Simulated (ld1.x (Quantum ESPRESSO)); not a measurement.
**Ranking TM semilocal potentials for Rn**

All share these settings but for the change named:

Rn (Z = 86), norm-conserving Troullier–Martins (semilocal form), made with ld1.x (Quantum ESPRESSO) 7.5 (LDA (PZ), scalar-relativistic). Core [Xe] 4f14, reference 5d10 6s2 6p6. Waves: 6s (bound): rc 1.30 bohr; 5d (bound): rc 1.35 bohr; 6p (bound): rc 1.65 bohr. Local part: the p channel. Core correction: a·sin(br)/r model core inside 0.75 bohr.

Cutoff: the first of the cutoffs (Ry, on a coarse ladder) from which the occupation-weighted sum of valence levels, in a spherical-Bessel basis at the reference potential, stays within 10 and 1 mRy of its value at 400 Ry; the density cutoff is not measured.

The base gives 120 Ry.

Of 8 variants that were run, those that failed, showed a ghost or another fault, or gave nearly equal values are left out.

In the semilocal form every listed channel keeps its own potential, so the choice of the local channel does not act on these tests. It acts once the file is put into the separable form.

A variant can come out equal or close to the base.

(1) Rank these variants from softest to hardest (loose cutoff).
A. wave 5d (bound): rc 1.35 bohr becomes 5d (bound): rc 1.06 bohr
B. core [Xe] 4f14 5d10, valence charge 8; reference 6s2 6p5; waves now 6p (bound): rc 1.60 bohr; 6s (bound): rc 1.55 bohr; local potential the s channel; core correction Bessel-smoothed model core, default radius (core density twice the valence density)
C. functional BP86

Answers

(1) B (60 Ry), C (120 Ry), A (140 Ry).

Cost: 4 timed runs behind this needed 1.7 to 2.4 s of wall time each, on one thread (processor not recorded).
